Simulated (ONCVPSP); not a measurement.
**Pseudopotential generation for holmium (Ho): ONCV, PBE, scalar-relativistic.**

```json
{"Element": "Ho", "Generator": "ONCVPSP 4.0.1", "Type": "optimised norm-conserving Vanderbilt (ONCV)", "Functional": "PBE", "Relativity": "scalar-relativistic", "Frozen core": "[Kr] 4d10 5s2", "Valence charge": "19", "Reference configuration": "4f11 5p6 6s2", "Partial waves": "6s: rc 3.45 bohr, ncon 4, nbas 8, qcut 2.4 1/bohr, 1 projector; 5p: rc 2.10 bohr, ncon 4, nbas 8, qcut 7.1 1/bohr, 2 projectors, debl 0.4 Ha; d scattering state at 0.13 Ha: rc 3.40 bohr, ncon 4, nbas 8, qcut 3.4 1/bohr, 2 projectors, debl 2.2 Ha; 4f: rc 1.05 bohr, ncon 4, nbas 8, qcut 16.4 1/bohr, 2 projectors, debl 1.9 Ha", "Local potential": "polynomial inside 1.00 bohr (lpopt 5, dvloc0 -1 Ha)", "Core correction": "none"}
```

All-electron outer shells of the reference configuration (PBE, scalar-relativistic, ld1.x):

```json
{"shell": "5p", "level (eV)": "-25.87", "outermost node (bohr)": "0.66", "outermost maximum (bohr)": "1.29"}
{"shell": "6s", "level (eV)": "-3.79", "outermost node (bohr)": "1.55", "outermost maximum (bohr)": "3.43"}
{"shell": "4f", "level (eV)": "-3.14", "outermost node (bohr)": "–", "outermost maximum (bohr)": "0.53"}
```

Does the generator finish with these settings?

No. ONCVPSP 4.0.1 stopped with "ERROR pspot: first pseudo wave function has node, program will stop": the optimised pseudo-wave of the first projector has a node, so the radial equation cannot be inverted for a potential. It happened in the s channel.

The ONCVPSP run behind this lasted 0.55 s of wall time on one thread (processor not recorded).
